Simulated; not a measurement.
Program: an electronic-structure code. Geometries: PBE0-D4/def2-TZVP. ΔE: electronic, gas phase. CCSD(T)/CBS is the MP2 limit (def2-TZVPP, def2-QZVPP) plus CCSD(T) − MP2 in def2-TZVPP, frozen cores. For Ge outer-core shells are correlated without core-valence functions, which leaves a few kJ/mol of doubt a bond. Scalar relativity is left out up to krypton. Each species was taken in one conformer, which may not be the lowest.

`C[O][Ge][SH]` + `N[SiH](N)F` → `[NH2][Ge][SH]` + `CO[SiH](N)F`  (redistribution)

```
        species  CCSD(T)/CBS(def2) energy (Eh)
 `C[O][Ge][SH]`                    -2589.55031
   `N[SiH](N)F`                     -501.43075
`[NH2][Ge][SH]`                    -2530.43678
  `CO[SiH](N)F`                     -560.55584
```

(1) Work out ΔE.

Largest T1 diagnostic among the species: 0.015.

Answers

(1) ΔE = (-2530.43678) + (-560.55584) − (-2589.55031) − (-501.43075) = -0.01156 Eh = -7.3 kcal/mol.

In def2-TZVPP, CCSD(T) changes the Hartree–Fock value by +2.7 kcal/mol (the triples alone add +0.7 kcal/mol) and MP2 changes it by +2.6 kcal/mol. From PBE to PBE0 (25 % exact exchange), in def2-TZVPP and without D4, ΔE moves by −1.6 kcal/mol. Leaving LDA and LC-ωPBE aside and taking each functional with its dispersion term where it has one, the values, not all of them listed here, spread over 3.1 kcal/mol, from r2SCAN0-D4 to BLYP-D4.

Wall times of runs on species here (6 to 11 atoms): LC-wPBE/def2-TZVPP single point, 1.1 s on 4 threads; PBE0-D4/def2-TZVP vibrational analysis (4 runs), 29 s to 1.8 min each on 2 to 4 threads. They ran on Arm Neoverse V1 or Arm Neoverse V2 (where recorded). Some hosts were shared, and the program was a development build.
